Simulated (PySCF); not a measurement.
tert-butylthiol (C$_{4}$H$_{10}$S), singlet, at a GFN2-xTB geometry; MN15/STO-3G (PySCF).

A correct input:

PySCF was given this input:
```python
from pyscf import gto, scf, dft

mol = gto.Mole()
mol.atom = '''
    C    -0.287286    1.208235   -1.112642
    C    -0.253099   -0.049261   -0.254432
    C     0.153838   -1.267818   -1.072058
    C    -1.593920   -0.276887    0.431907
    S     0.985704    0.193790    1.109254
    H    -1.051131    1.110377   -1.882389
    H    -0.518958    2.078889   -0.503196
    H     0.672208    1.373580   -1.599654
    H     0.233570   -2.145094   -0.433962
    H    -0.592453   -1.464207   -1.840190
    H     1.114156   -1.107101   -1.558993
    H    -1.548635   -1.154492    1.073162
    H    -1.858052    0.582283    1.044695
    H    -2.373501   -0.427972   -0.312274
    H     2.034344    0.367480    0.308083
'''
mol.basis = 'sto-3g'
mol.charge = 0
mol.spin = 0
mol.verbose = 4
mol.build()

mf = dft.RKS(mol)
mf.xc = 'mn15'
mf.kernel()
```

It converges to -548.39761 Eh.

Edit:
```diff
 mol.basis = 'sto-3g'
-mol.charge = 0
+mol.charge = 1
 mol.spin = 0
```

Q: Predict the outcome of the edited job.

A: The charge was typed as 1. The program stops before any SCF cycle: `RuntimeError: Electron number 49 and spin 0 are not consistent`.

Edit:
```diff
 mol.atom = '''
-    C    -0.287286    1.208235   -1.112642
-    C    -0.253099   -0.049261   -0.254432
-    C     0.153838   -1.267818   -1.072058
-    C    -1.593920   -0.276887    0.431907
-    S     0.985704    0.193790    1.109254
-    H    -1.051131    1.110377   -1.882389
-    H    -0.518958    2.078889   -0.503196
-    H     0.672208    1.373580   -1.599654
-    H     0.233570   -2.145094   -0.433962
-    H    -0.592453   -1.464207   -1.840190
-    H     1.114156   -1.107101   -1.558993
-    H    -1.548635   -1.154492    1.073162
-    H    -1.858052    0.582283    1.044695
-    H    -2.373501   -0.427972   -0.312274
-    H     2.034344    0.367480    0.308083
+C    -0.28728591    1.20823473   -1.11264235
+C    -0.25309893   -0.04926139   -0.25443164
+C     0.15383757   -1.26781817   -1.07205804
+C    -1.59391997   -0.27688702    0.43190663
+S     0.98570354    0.19379041    1.10925437
+H    -1.05113059    1.11037707   -1.88238910
+H    -0.51895782    2.07888926   -0.50319583
+H     0,67220764    1.37358002   -1.59965358
+H     0.23356972   -2.14509353   -0.43396168
+H    -0.59245319   -1.46420702   -1.84018979
+H     1.11415571   -1.10710133   -1.55899341
+H    -1.54863534   -1.15449171    1.07316198
+H    -1.85805211    0.58228339    1.04469498
+H    -2.37350079   -0.42797162   -0.31227422
+H     2.03434358    0.36748006    0.30808310
 '''
```

Q: Predict the outcome of the edited job.

A: A coordinate of atom 8 has a decimal comma. The run doesn't converge: `SCF not converged.`.

Edit:
```diff
 mol.atom = '''
-    C    -0.287286    1.208235   -1.112642
-    C    -0.253099   -0.049261   -0.254432
-    C     0.153838   -1.267818   -1.072058
-    C    -1.593920   -0.276887    0.431907
-    S     0.985704    0.193790    1.109254
-    H    -1.051131    1.110377   -1.882389
-    H    -0.518958    2.078889   -0.503196
-    H     0.672208    1.373580   -1.599654
-    H     0.233570   -2.145094   -0.433962
-    H    -0.592453   -1.464207   -1.840190
-    H     1.114156   -1.107101   -1.558993
-    H    -1.548635   -1.154492    1.073162
-    H    -1.858052    0.582283    1.044695
-    H    -2.373501   -0.427972   -0.312274
-    H     2.034344    0.367480    0.308083
+C    -0.28728591    1.20823473   -1.11264235
+C    -0.25309893   -0.04926139   -0.25443164
+C     0.15383757   -1.26781817   -1.07205804
+C    -1.59391997   -0.27688702    0.43190663
+S     0.98570354    0.19379041    1.10925437
+H    -1.05113059    1.11037707   -1.88238910
+H    -0.51895782    2.07888926   -0.50319583
+H     0.67220764    1.37358002   -1.59965358
+H     0.67220764    1.37358002   -1.59965358
+H     0.23356972   -2.14509353   -0.43396168
+H    -0.59245319   -1.46420702   -1.84018979
+H     1.11415571   -1.10710133   -1.55899341
+H    -1.54863534   -1.15449171    1.07316198
+H    -1.85805211    0.58228339    1.04469498
+H    -2.37350079   -0.42797162   -0.31227422
+H     2.03434358    0.36748006    0.30808310
 '''
```

Q: What does the program do after this edit?

A: The line of atom 8 was pasted twice. The program stops before any SCF cycle: `RuntimeError: Electron number 51 and spin 0 are not consistent`.
